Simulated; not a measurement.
Species: C4H5 (charge 0, doublet). It need not be the lowest isomer of its formula. SMILES: [CH2]C1=CC1
Geometry from a B3LYP-D3(BJ)/def2-TZVP optimisation:
```xyz
9

C      1.5995     0.1515    -0.1537
C      0.2550     0.0828     0.0121
C     -0.9022     0.5682     0.4947
C     -0.9983    -0.6972    -0.2803
H      2.1338    -0.6062    -0.7095
H      2.1689     0.9695     0.2686
H     -1.4378     1.3190     1.0464
H     -1.1757    -1.6355     0.2450
H     -1.4136    -0.6788    -1.2877
```
Charge 0, spin multiplicity 2.

Computed values are from the program. Valence correlation only, unless marked. UHF or UKS for open shells. Spin-orbit coupling is left out. Non-relativistic. CBS marks a two-point X^-3 extrapolation of the correlation energy; Hartree-Fock from the larger set. [CCSD(T)-MP2]/basis is that difference in the basis named.

```json
{
 "atomisation energy De": "3698.5 kJ/mol at RI-MP2/CBS(aug-cc-pVTZ,aug-cc-pVQZ)+[CCSD(T)-MP2]/aug-cc-pVTZ",
 "total_energy": "-155.0748 Eh at RI-MP2/CBS(aug-cc-pVTZ,aug-cc-pVQZ)+[CCSD(T)-MP2]/aug-cc-pVTZ",
 "dipole_moment": "0.25 D at CCSD(T)/aug-cc-pVDZ",
 "T1 diagnostic": "0.026 at CCSD/aug-cc-pVTZ"
}
```

The UHF reference is spin-contaminated (<S^2> 0.19 over the pure value in the largest basis).
